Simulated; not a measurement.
Reaction (ligand exchange at the Se–Si bond): `CO[SiH](F)[Se]C` + arsine → `C[Se][AsH2]` + `CO[SiH2]F`

Calculated with an electronic-structure code (gas phase, PBE0-D4/def2-TZVP geometries, no zero-point term in ΔE). CBS: MP2 limit from def2 TZ/QZ plus the TZ coupled-cluster correction, frozen cores. Functionals use def2-TZVPP. B3LYP here is the variant with VWN-RPA as its local correlation; programs differ in this. For As, Se outer-core shells are correlated without core-valence functions, which leaves a few kJ/mol of doubt a bond. Scalar relativity is left out up to krypton. Each species was taken in one conformer, which may not be the lowest.

```
             level  ΔE (kcal/mol)  difference from CCSD(T)/CBS
            PBE-D4            6.9                         -0.4
         r2SCAN-D4            7.7                          0.4
           PBE0-D4            7.3                          0.0
          B3LYP-D4            6.0                         -1.3
           ωB97X-V            7.1                         -0.2
           ωB97M-V            7.3                          0.0
            B2PLYP            5.6                         -1.7
             B3LYP            4.7                         -2.6
     HF/def2-TZVPP            4.6                         -2.7
    MP2/def2-TZVPP            6.8                         -0.5
SCS-MP2/def2-TZVPP            5.8                         -1.5
     HF/def2-QZVPP            4.5                         -2.8
    MP2/def2-QZVPP            6.9                         -0.4
SCS-MP2/def2-QZVPP            6.0                         -1.3
      HF/CBS(def2)            4.5                         -2.8
    CCSD/CBS(def2)            7.1                         -0.2
       CCSD(T)/CBS            7.3                            0
```

Largest T1 diagnostic among the species: 0.011.

The D4 term adds +1.3 kcal/mol with B3LYP and +0.8 kcal/mol with PBE0; it sums over pairs of atoms, weighted by their polarisabilities, and B3LYP, whose exchange is more repulsive, gets the larger term. In def2-TZVPP, CCSD(T) changes the Hartree–Fock value by +2.5 kcal/mol (the triples alone add +0.2 kcal/mol) and MP2 changes it by +2.2 kcal/mol.

CCSD(T)/CBS has its own doubt, a few kJ/mol and more with outer-core shells, so smaller differences from it don't rank the levels.

Wall times of runs on species here (4 to 13 atoms): PBE-D4/def2-TZVPP single point (4 runs), 0.35 to 3 s each on 2 to 4 threads, plus one NVIDIA H100 GPU for one of the runs; wB97X-V/def2-TZVPP single point (4 runs), 0.8 to 9 s each on 2 to 4 threads, plus one NVIDIA H100 GPU for one of the runs; MP2/def2-QZVPP single point (3 runs), 9 to 22 s each on 2 to 4 threads, plus one NVIDIA H100 GPU for one of the runs; CCSD(T)/def2-QZVPP single point, 2.5 min on 2 threads. They ran on AMD EPYC 7R13 or Intel Xeon Platinum 8488C (where recorded). Some hosts and some GPUs were shared, so the times are rough. The program was a development build.
